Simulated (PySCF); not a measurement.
Run record: excited-state job, `C=CO/C=C/C(=C)[SiH3]`.

Method: TDDFT wB97X-D/def2-SVPD, vertical, gas phase, core orbitals frozen in the response (PySCF 2.14.0, density-fitted response routines). Geometry: GFN2-xTB. The command runs a driver script over a list of jobs; the input below is this job's line of settings and its coordinates in Å.

Command:
```bash
OMP_NUM_THREADS=1 python probes_run.py task.json out
```

Input:
```
{"job": {"kind": "uv", "xc": "wB97X-D", "basis": "def2-SVPD", "nstates": 8, "ntriplets": 3}, "charge": 0, "multiplicity": 1}
C     -4.108827    -0.088526     0.278034
C     -2.851586    -0.217942    -0.116522
O     -1.813112     0.187699     0.652615
C     -0.553760     0.022503     0.181684
C      0.510754     0.400822     0.892417
C      1.883801     0.258482     0.457993
C      2.865932     0.679372     1.263106
Si     2.285169    -0.511629    -1.222398
H     -4.917258    -0.415380    -0.346548
H     -4.350781     0.346137     1.230400
H     -2.587307    -0.653501    -1.076411
H     -0.462760    -0.433353    -0.799517
H      0.341963     0.848151     1.863676
H      2.664798     1.122479     2.227403
H      3.903656     0.596623     0.989314
H      1.675194     0.279722    -2.297024
H      1.768463    -1.883588    -1.283505
H      3.736902    -0.531755    -1.399684
```

Task: Give the output.

Result: 
```
coarse grid: 15432 points
cycle   1  E = -598.7161998451  dE =  1.184e+00  |g| = 5.241e-01  |ddm| = 7.046e+00
cycle   2  E = -598.7298929676  dE = -1.369e-02  |g| = 5.128e-01  |ddm| = 1.753e+00
cycle   3  E = -598.7821058718  dE = -5.221e-02  |g| = 5.177e-02  |ddm| = 8.502e-01
cycle   4  E = -598.7828091888  dE = -7.033e-04  |g| = 2.059e-02  |ddm| = 1.641e-01
cycle   5  E = -598.7829112820  dE = -1.021e-04  |g| = 9.052e-03  |ddm| = 6.293e-02
cycle   6  E = -598.7829315881  dE = -2.031e-05  |g| = 2.040e-03  |ddm| = 2.260e-02
cycle   7  E = -598.7829334907  dE = -1.903e-06  |g| = 8.873e-04  |ddm| = 8.017e-03
final grid: 144104 points
cycle   8  E = -598.8748600573  dE = -9.884e-05  |g| = 3.392e-03  |ddm| = 2.211e-01
cycle   9  E = -598.8748621324  dE = -2.075e-06  |g| = 2.551e-03  |ddm| = 2.706e-02
cycle  10  E = -598.8748633676  dE = -1.235e-06  |g| = 6.280e-04  |ddm| = 4.553e-03
cycle  11  E = -598.8748634661  dE = -9.852e-08  |g| = 1.640e-04  |ddm| = 2.531e-03
cycle  12  E = -598.8748634729  dE = -6.788e-09  |g| = 6.032e-05  |ddm| = 4.794e-04
cycle  13  E = -598.8748634739  dE = -9.657e-10  |g| = 2.402e-05  |ddm| = 1.756e-04
converged SCF energy = -598.8748634739

Static polarisability (au): isotropic 116.765, principal 72.590 102.369 175.337

Singlet excitations
state   eV       nm        f      main configurations
  1   5.2632    235.6   0.85092   H->L 0.96
  2   6.3407    195.5   0.00859   H->L+1 0.71, H->L+3 0.11
  3   6.4549    192.1   0.20132   H->L+2 0.94
  4   6.5937    188.0   0.02563   H->L+5 0.86
  5   6.6112    187.5   0.00454   H->L+4 0.66, H-2->L 0.13
  6   6.6687    185.9   0.00653   H-2->L 0.80, H->L+4 0.10
  7   6.8398    181.3   0.02377   H->L+3 0.39, H->L+6 0.39
  8   7.0779    175.2   0.07311   H-1->L 0.84

Triplet excitations (Tamm-Dancoff, eV): 3.1404 4.3257 4.8918
```

The SCF starts on a coarse grid where the log names one; the energy can jump when the final grid takes over, and dE then counts from the start density on the new grid. H and L stand for HOMO and LUMO; the number after each pair is its weight.

Task: Give S1 in cm⁻¹ and kJ/mol.

Result: 5.2632 eV × 8065.54 = 42451 cm⁻¹; × 96.485 = 507.8 kJ/mol.

Task: Give the mean polarisability as a volume in Å³, and the ratio of the largest to the smallest principal value.

Result: 116.765 au × 0.148185 = 17.30 Å³; 175.337/72.590 = 2.42.

Main results: HOMO -7.91 eV, LUMO 0.84 eV; lowest singlet 5.26 eV; lowest triplet 3.14 eV (Tamm–Dancoff); mean polarisability 116.8 au.

Task: How long does this job take on one thread of an Arm Neoverse N1, shared host with 64 logical CPUs at a one-minute load of 61? And the peak memory of the process?

Result: About 1.9 min, with 1.1 GiB resident at the peak, the Python interpreter and its libraries included.

One conformer stands for the species.
Labels such as C1 count atoms from 1, the log's own numbers from 0.

wB97X-D is run here without its empirical dispersion term; that term would change no orbital, density or response property at a fixed geometry.
